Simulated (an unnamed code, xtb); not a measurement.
**Two isomers of CH10GeSi2**

We compare a, `[CH3][GeH]([SiH3])[SiH3]`, a singlet, with b, `C[SiH2][GeH2][SiH3]`, a singlet. Both are isolated molecules in the gas phase, relaxed with PBE0-D3(BJ)/def2-SVP; each stands in its lowest conformer found.

Quicker runs give these differences E(b) − E(a): GFN2-xTB +4.3 kJ/mol; HF/STO-3G −13.0 kJ/mol (at GFN2-xTB geometries); r2SCAN-D4/def2-SVP −14.4 kJ/mol (at GFN2-xTB geometries).

Which of the two would you expect CCSD(T)/def2-SVP + ΔMP2/def2-TZVPP electronic energies to favour?

Structure b; the calculation gives E(b) − E(a) = −10.3 kJ/mol.

How the difference moves with the method:

| level | geometry | E(b) − E(a) (kJ/mol) | departure from the last row (kJ/mol) | job, with rough time for the two |
| --- | --- | --- | --- | --- |
| GFN2-xTB | GFN2-xTB | +4.3 | +14.6 | optimisation |
| HF/STO-3G | GFN2-xTB | −13.0 | −2.7 | single point, 0.56 s |
| r2SCAN-D4/def2-SVP | GFN2-xTB | −14.4 | −4.1 | single point, 6.9 s |
| PBE0-D3(BJ)/def2-SVP | PBE0-D3(BJ)/def2-SVP | −14.5 | −4.2 | optimisation, 60 s |
| HF/def2-SVP | PBE0-D3(BJ)/def2-SVP | −15.1 | −4.8 | part of the CCSD(T) run |
| MP2/def2-SVP | PBE0-D3(BJ)/def2-SVP | −11.9 | −1.7 | part of the CCSD(T) run |
| CCSD(T)/def2-SVP | PBE0-D3(BJ)/def2-SVP | −12.2 | −1.9 | single point |
| CCSD(T)/def2-SVP + ΔMP2/def2-TZVPP | PBE0-D3(BJ)/def2-SVP | −10.3 |  | single point, 70 s |

As drawn, b has 1 C–Si, 1 Ge–H in place of 1 C–Ge, 1 Si–H.

GFN2-xTB puts the two in the other order. The largest departure from CCSD(T)/def2-SVP + ΔMP2/def2-TZVPP is that of GFN2-xTB, 14.6 kJ/mol. A small imaginary or near-zero mode remains, so no thermal terms are given. The last row adds to CCSD(T) the change of the MP2 difference between the two basis sets, here +1.9 kJ/mol.

The correlated steps freeze 20 core orbitals; the filled d shell of Ge is correlated, in a basis made for valence electrons. Codes used: unnamed code, xtb 6.7.1; the last row on 2 threads of Arm Neoverse V2 on a shared host.
